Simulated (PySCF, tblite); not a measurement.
Isomers of C4H9FO3Si, one GFN2-xTB conformer each. Single-point energies are computed at PBE0/pcSseg-1 (PySCF, gas phase, no added dispersion term), electronic only.

Question: Rank them by PBE0/pcSseg-1 energy, lowest first (kcal/mol).
A. `[CH3:1][O:2][Si@@H:3]([OH:4])[CH2:5][O:6]/[CH:7]=[CH:8]/[F:9]` with C1–O2–Si3–O4 54°, O2–Si3–O4–H 162°, O2–Si3–C5–O6 -168°, Si3–C5–O6–C7 -178°, C5–O6–C7–C8 -1°
B. `[OH:1][CH2:2][C@@H:3]1[O:4][C@@H:5]([F:6])[CH2:7][O:8][SiH2:9]1` with H–O1–C2–C3 51°, O1–C2–C3–O4 -65°, C2–C3–O4–C5 178°, C3–O4–C5–F6 -55°, O4–C5–C7–O8 -51°, C5–C7–O8–Si9 36°
C. `[CH3:1][O:2][CH2:3][CH2:4][C:5](=[O:6])[O:7][SiH2:8][F:9]` with C1–O2–C3–C4 180°, O2–C3–C4–C5 180°, C3–C4–C5–O6 0°, C4–C5–O7–Si8 180°, C5–O7–Si8–F9 180°
D. `[CH3:1][O:2][SiH2:3][O:4]/[C:5](=[CH:6]/[F:7])[O:8][CH3:9]` with C1–O2–Si3–O4 56°, O2–Si3–O4–C5 172°, Si3–O4–C5–C6 179°, O4–C5–O8–C9 180°
E. `[CH3:1][O:2][Si:3]([F:4])([O:5][CH3:6])[C:7]([CH3:8])=[O:9]` with C1–O2–Si3–F4 68°, O2–Si3–O5–C6 -59°, O2–Si3–C7–C8 -154°
F. `[CH3:1][C@@H:2]([O:3][SiH3:4])[C@@H:5]([F:6])[C:7](=[O:8])[OH:9]` with C1–C2–O3–Si4 -93°, C1–C2–C5–F6 72°, C2–C5–C7–O8 117°, C5–C7–O9–H 179°
G. `[CH3:1][O:2][SiH2:3][O:4][C@@H:5]1[CH2:6][C@@H:7]([F:8])[O:9]1` with C1–O2–Si3–O4 -176°, O2–Si3–O4–C5 -174°, Si3–O4–C5–C6 87°
H. `[CH3:1][C@@:2]1([O:3][CH2:4][F:5])[CH2:6][O:7][SiH2:8][O:9]1` with C1–C2–O3–C4 -67°, C2–O3–C4–F5 85°, C1–C2–C6–O7 138°, C2–C6–O7–Si8 -8°, C6–O7–Si8–O9 -1°, O7–Si8–O9–C2 12°

Answer: E (0.0), C (19.4), H (41.6), F (58.8), G (60.4), A (64.2), B (73.4), D (74.5).

As drawn, the lowest has a C=O bond, an Si–F bond and an Si–C bond, which the highest lacks; the highest has a C=C bond outside aromatic rings, which the lowest lacks. Neighbours under 2.5 kcal/mol apart (C[C@@H](O[SiH3])[C@@H](F)C(=O)O and CO[SiH2]O[C@@H]1C[C@@H](F)O1; OC[C@@H]1O[C@@H](F)CO[SiH2]1 and CO[SiH2]O/C(=C/F)OC) can change places with a better method, another conformer or zero-point energy. GFN2-xTB itself gives, in the same order: 6.5, 0.0, 3.1, 39.1, 19.8, 44.3, 51.6, 31.4. GFN2-xTB puts COCCC(=O)O[SiH2]F lowest instead; measured from each level's own lowest isomer, the values differ by up to 43.1 kcal/mol (CO[SiH2]O/C(=C/F)OC: 31.4 against 74.5).

Question: Which frontier levels, dipoles and rotational constants go with these structures?

Answer: 
```tsv
SMILES	HOMO (eV, PBE0/pcSseg-1)	LUMO (eV)	dipole (D)	A, B, C (MHz)
CO[Si](F)(OC)C(C)=O	-6.94	-1.15	2.15	1477, 1271, 862.4
COCCC(=O)O[SiH2]F	-7.56	-0.18	1.30	5494, 439.9, 412.5
C[C@@]1(OCF)CO[SiH2]O1	-8.27	0.33	1.29	2787, 936.9, 865.3
C[C@@H](O[SiH3])[C@@H](F)C(=O)O	-8.06	-0.25	2.38	1704, 1062, 769.6
CO[SiH2]O[C@@H]1C[C@@H](F)O1	-8.06	0.78	2.29	5002, 600.1, 581.5
CO[Si@@H](O)CO/C=C/F	-6.67	0.91	2.02	4040, 476.8, 440.2
OC[C@@H]1O[C@@H](F)CO[SiH2]1	-7.41	0.10	2.04	2000, 1139, 825.1
CO[SiH2]O/C(=C/F)OC	-6.16	1.19	1.15	3132, 651.9, 551.3
```

Question: What happens when harmonic zero-point energies from GFN2-xTB frequencies are added?

Answer: 
| SMILES | ZPE (kcal/mol) | electronic (kcal/mol) | with ZPE (kcal/mol) |
| --- | --- | --- | --- |
| CO[Si](F)(OC)C(C)=O | 82.6 | 0.0 | 0.0 |
| COCCC(=O)O[SiH2]F | 80.8 | 19.4 | 17.6 |
| C[C@@]1(OCF)CO[SiH2]O1 | 82.3 | 41.6 | 41.3 |
| C[C@@H](O[SiH3])[C@@H](F)C(=O)O | 79.2 | 58.8 | 55.4 |
| CO[SiH2]O[C@@H]1C[C@@H](F)O1 | 81.7 | 60.4 | 59.5 |
| CO[Si@@H](O)CO/C=C/F | 80.9 | 64.2 | 62.5 |
| OC[C@@H]1O[C@@H](F)CO[SiH2]1 | 82.1 | 73.4 | 72.9 |
| CO[SiH2]O/C(=C/F)OC | 80.1 | 74.5 | 72.0 |

The zero-point energies span 3.4 kcal/mol. The lowest isomer stays, but the order above it changes.

Wall time of the runs with 18 atoms in the input: PBE0/pcSseg-1 NMR shielding in PySCF (8 runs), 41 to 81 s each. They ran on one thread of Arm Neoverse N1 or Arm Neoverse V1. The times give a sense of scale. The hosts were shared with other jobs, which can slow a run.
